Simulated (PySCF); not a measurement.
C6H7O2PS.
SMILES with atom numbers: `[CH3:1][O:2][C:3](=[O:4])[c:5]1[p:6][c:7]([CH3:8])[cH:9][s:10]1`

Cartesian coordinates in Å at the GFN2-xTB level; atoms count from 1:
```xyz
17
C6H7O2PS angstrom
C      3.681   -0.183   -0.476
O      2.272   -0.200   -0.322
C      1.777    0.524    0.703
O      2.455    1.164    1.469
C      0.331    0.401    0.719
P     -0.508   -0.550   -0.445
C     -2.093   -0.163    0.268
C     -3.362   -0.713   -0.306
C     -2.081    0.653    1.354
S     -0.575    1.228    1.933
H      4.032    0.837   -0.647
H      3.899   -0.811   -1.335
H      4.166   -0.575    0.421
H     -3.341   -1.802   -0.296
H     -3.479   -0.395   -1.340
H     -4.223   -0.374    0.265
H     -2.958    0.972    1.890
```

Probes without a nucleus sit at each ring's centroid and 1 Å off its mean plane on both sides; NICS is minus the shielding there, NICSzz its component along the normal. Level: GIAO PBE0/pcSseg-1 (PySCF, non-relativistic, gas phase) on the GFN2-xTB geometry, one conformer.

Ring bond lengths (Å), with Mayer bond orders in brackets: C5–P6 1.721 (1.38), P6–C7 1.781 (1.11), C7–C9 1.358 (1.58), C9–S10 1.713 (1.19), S10–C5 1.726 (1.16).

Q: Give the NICS values of each ring in ppm.

A: 
| ring | type | NICS(0) | NICS(1), two faces | NICS(1)zz, two faces | rms pucker (Å) | centre to ring atoms, mean (Å) |
| --- | --- | --- | --- | --- | --- | --- |
| C5–P6–C7–C9–S10 | 5-membered ring with P and S; formal bonds all aromatic | -10.0 | -10.6 / -10.6 | -22.3 / -22.3 | 0.00 | 1.40 |

Q: What can be read from them?

A: 
- C5–P6–C7–C9–S10: mean NICS(1)zz -22.3 ppm, shielded.

Q: What does the geometric index give? HOMA takes Krygowski's 1993 parameters.

A: 
- C5–P6–C7–C9–S10: HOMA 0.71; the largest term is that of P6–C7, α(R − Ropt)² = 0.81.

Q: Give the inner angles of the rings and the Hirshfeld charges of the ring atoms.

A: 
- C5–P6–C7–C9–S10: C5 119.0° (-0.115 e), P6 92.5° (+0.094 e), C7 116.3° (-0.062 e), C9 118.6° (-0.076 e), S10 93.6° (+0.145 e); sum 540.0° against 540° for a flat convex ring.

Q: What are the shieldings of the ring atoms and their hydrogens in the same run (means over atoms taken as equivalent)?

A: 
```tsv
atoms	environment	σ isotropic (ppm)	principal values of the symmetric part, first atom (ppm)
C5	substituted aromatic carbon	3.6	-122.7, 32.4, 101.1
P6	phosphorus bonded to 2 C	26.6	-330.2, 37.1, 372.8
C7	substituted aromatic carbon	15.0	-84.1, -4.7, 133.8
C9	aromatic CH next to a ring sulfur	40.1	-51.9, 53.2, 119.2
S10	thiophene-type sulfur	173.5	33.4, 154.2, 332.8
H17	aromatic hydrogen	23.86	20.7, 24.5, 26.4
```

Timing: the PBE0/pcSseg-1 NMR shielding run behind this (17 atoms in its input) took 56 s (wall time) on one thread of Arm Neoverse V1, with a peak memory of 0.97 GiB. The host was shared with other jobs, which can slow a run.
